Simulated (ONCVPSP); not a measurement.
# Building the ONCV potential for cobalt (Co) (PBE, scalar-relativistic).

Input for ONCVPSP 4.0.1:

```
# ATOM AND REFERENCE CONFIGURATION
# atsym  z   nc   nv     iexc    psfile
  Co 27.00    5    2        4      upf
#
#   n    l    f
    1    0    2.00
    2    0    2.00
    2    1    6.00
    3    0    2.00
    3    1    6.00
    3    2    7.00
    4    0    2.00
#
# PSEUDOPOTENTIAL AND OPTIMIZATION
# lmax
    2
#
#   l,   rc,      ep,       ncon, nbas, qcut
    0    1.80    0.00    4    9    3.20
    1    1.50    0.40    4    8    5.20
    2    1.25    0.00    4    9   15.30
#
# LOCAL POTENTIAL
# lloc, lpopt,  rc(5),   dvloc0
    4    5    1.20    4.00
#
# VANDERBILT-KLEINMAN-BYLANDER PROJECTORs
# l, nproj, debl
    0    2    0.60
    1    2    0.60
    2    2    0.40
#
# MODEL CORE CHARGE
# icmod, fcfact, rcfact
    1    0.65    0.00
#
# LOG DERIVATIVE ANALYSIS
# epsh1, epsh2, depsh
   -2.00    5.00    0.02
#
# OUTPUT GRID
# rlmax, drl
    6.00    0.01
#
# TEST CONFIGURATIONS
# ncnf
    4
# nvcnf
#   n    l    f
    2
    3    2    7.00
    4    0    1.00
#
    2
    3    2    7.00
    4    0    0.00
#
    2
    3    2    6.00
    4    0    0.00
#
    2
    3    2    8.00
    4    0    0.00
#
```

Command:

```bash
oncvpsp.x < Co.dat > Co.out
```

The program printed (shortened: citation, most of the input echo, consistency checks and plot data are left out):

```
[... start of the log left out ...]
         0.00010     0.00272       11.93
         0.00001     0.00027       65.89

Calculating optimized projector #   2

 for l=   0

    Fraction of norm inside rc  0.111919
    Optimizing pswf for qcut=   3.21 a_B^-1,  ecut=   5.15 Ha
    Residual kinetic energy error=  2.17D-03 Ha

    Energy error per electron        Cutoff
         Ha          eV             Ha
         0.01000     0.27211        3.26
         0.00100     0.02721       11.13
         0.00010     0.00272       78.99
         0.00001     0.00027       95.87

   Wellstate for l =  1  n =  4
     eigenvalue =   0.4000
     asymptotic potential =   0.9000
     half-point radius =  2.6028

   Wellstate for l =  1  n =  5
     eigenvalue =   1.0000
     asymptotic potential =   1.5000
     half-point radius =  4.2428

Calculating optimized projector #   1

 for l=   1

    Fraction of norm inside rc  0.114537
    Optimizing pswf for qcut=   5.20 a_B^-1,  ecut=  13.53 Ha

optimize: ERROR ps0norm > uunorm, code will stop
```

The run stopped because the continuity conditions at rc already need more norm inside rc than the all-electron wave has, so norm conservation cannot be met.

The run took about 0.62 s on one core of a shared server CPU.
